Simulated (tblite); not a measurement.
Compound: C4H12FNSi3.
Atom-mapped SMILES: `[CH3:1][C@@H:2]([C:3]#[N:4])[CH2:5][SiH2:6][SiH2:7][SiH2:8][F:9]` (hydrogens: H10, H11, H12 on C1; H13 on C2; H14, H15 on C5; H16, H17 on Si6; H18, H19 on Si7; H20, H21 on Si8)

Computed with GFN2-xTB (tblite), gas phase: L-BFGS steps from a force-field or distance-geometry start until the largest atomic force falls under 0.01 eV/Å.

Step 24: E = -749.1025 eV
```
atom  x, y, z in Å  |  force x, y, z in eV/Å
C1     -3.5931   -0.0926   -0.1369   -0.089  -0.069   0.003
C2     -2.2472    0.5698    0.1666   -0.041   0.053  -0.007
C3     -2.0414    0.5836    1.5929    0.011  -0.091   0.101
N4     -1.8690    0.5276    2.7221   -0.029   0.049   0.007
C5     -1.0719   -0.1532   -0.4938    0.019  -0.016  -0.039
Si6     0.6043    0.7300   -0.2488    0.125  -0.005   0.014
Si7     2.3081   -0.8543   -0.4373   -0.051   0.005   0.049
Si8     4.3078    0.1257    0.1599    0.036   0.022   0.030
F9      4.4905    1.3136   -0.9296    0.022  -0.044   0.085
H10    -3.6869   -0.2879   -1.2024    0.018   0.031  -0.032
H11    -4.4161    0.5469    0.1705   -0.037   0.034   0.037
H12    -3.6808   -1.0353    0.3959    0.013  -0.101   0.002
H13    -2.2826    1.6078   -0.1740    0.070   0.124  -0.084
H14    -1.0218   -1.1733   -0.1134   -0.009  -0.047   0.106
H15    -1.2746   -0.2466   -1.5608   -0.061   0.039  -0.074
H16     0.6032    1.8592   -1.2010    0.019  -0.093   0.049
H17     0.6381    1.3441    1.0897   -0.056  -0.018  -0.078
H18     2.0328   -2.0198    0.4357    0.047   0.112  -0.067
H19     2.3477   -1.4584   -1.7827    0.025   0.029   0.018
H20     5.5999   -0.5528    0.1098   -0.042  -0.030  -0.064
H21     4.2439    0.8377    1.4372    0.009   0.016  -0.057
```

Step 25: E = -749.1076 eV
```
atom  x, y, z in Å  |  force x, y, z in eV/Å
C1     -3.6018   -0.0926   -0.1367    0.002  -0.064   0.011
C2     -2.2540    0.5700    0.1700   -0.051   0.082  -0.023
C3     -2.0528    0.5881    1.5978    0.012  -0.121   0.040
N4     -1.8857    0.5313    2.7275   -0.023   0.057   0.026
C5     -1.0779   -0.1529   -0.4921   -0.001   0.002  -0.020
Si6     0.6031    0.7246   -0.2514    0.093  -0.004   0.024
Si7     2.3102   -0.8508   -0.4365    0.000   0.030   0.077
Si8     4.3145    0.1197    0.1593    0.062   0.038   0.068
F9      4.5000    1.3071   -0.9288    0.018  -0.015   0.064
H10    -3.6928   -0.2783   -1.2052    0.001   0.030   0.012
H11    -4.4282    0.5409    0.1786    0.009  -0.003   0.027
H12    -3.6747   -1.0412    0.3896   -0.035  -0.074  -0.025
H13    -2.2847    1.6071   -0.1732    0.048   0.136  -0.079
H14    -1.0296   -1.1723   -0.1105   -0.007  -0.065   0.082
H15    -1.2811   -0.2409   -1.5603   -0.061   0.015  -0.041
H16     0.6079    1.8441   -1.2121    0.015  -0.062   0.036
H17     0.6412    1.3436    1.0835   -0.062  -0.007  -0.062
H18     2.0440   -2.0122    0.4408    0.030   0.072  -0.069
H19     2.3674   -1.4420   -1.7834    0.006  -0.015  -0.020
H20     5.6105   -0.5531    0.1043   -0.063  -0.038  -0.057
H21     4.2558    0.8314    1.4384    0.009   0.004  -0.073
```

**Question.** Estimate the geometry and energy of step 26. (The exact step hangs on the optimiser's Hessian estimate; all steps are aligned on step 25, rigid shifts and turns removed.)

**Answer.** E = -749.1111 eV, largest force 0.106 eV/Å
```
atom  x, y, z in Å  |  force x, y, z in eV/Å
C1     -3.6079   -0.0937   -0.1363    0.071  -0.027   0.015
C2     -2.2593    0.5718    0.1721   -0.029   0.071  -0.027
C3     -2.0603    0.5888    1.6017    0.003  -0.099  -0.026
N4     -1.8978    0.5350    2.7323   -0.019   0.050   0.023
C5     -1.0825   -0.1532   -0.4918   -0.015   0.014   0.007
Si6     0.6031    0.7200   -0.2529    0.032  -0.018   0.020
Si7     2.3114   -0.8472   -0.4345    0.064   0.046   0.055
Si8     4.3200    0.1164    0.1595    0.052   0.026   0.072
F9      4.5070    1.3027   -0.9277    0.019   0.016   0.041
H10    -3.6965   -0.2711   -1.2073   -0.016   0.025   0.046
H11    -4.4358    0.5367    0.1849    0.037  -0.041   0.017
H12    -3.6708   -1.0470    0.3848   -0.061  -0.035  -0.048
H13    -2.2851    1.6094   -0.1743    0.024   0.093  -0.045
H14    -1.0354   -1.1722   -0.1060   -0.013  -0.040   0.035
H15    -1.2869   -0.2364   -1.5614   -0.054  -0.013   0.012
H16     0.6121    1.8314   -1.2191    0.013  -0.025   0.013
H17     0.6420    1.3427    1.0779   -0.064   0.010  -0.029
H18     2.0522   -2.0048    0.4438    0.012   0.019  -0.051
H19     2.3816   -1.4296   -1.7839   -0.009  -0.035  -0.026
H20     5.6161   -0.5549    0.0991   -0.061  -0.048  -0.050
H21     4.2637    0.8268    1.4385    0.012   0.012  -0.056
```

The energy changes by -0.0036 eV. The first-order estimate −F·Δx gives -0.0052 eV and the mean of the old and new forces, exact on a quadratic surface, -0.0036 eV. The step makes an angle of 72° with the force vector and moves no atom by more than 0.019 Å.

The cost below is that of the whole relaxation. On an Intel Xeon at 2.50 GHz with one thread, shared host, this took 9.5 s wall, 6.5 s CPU.
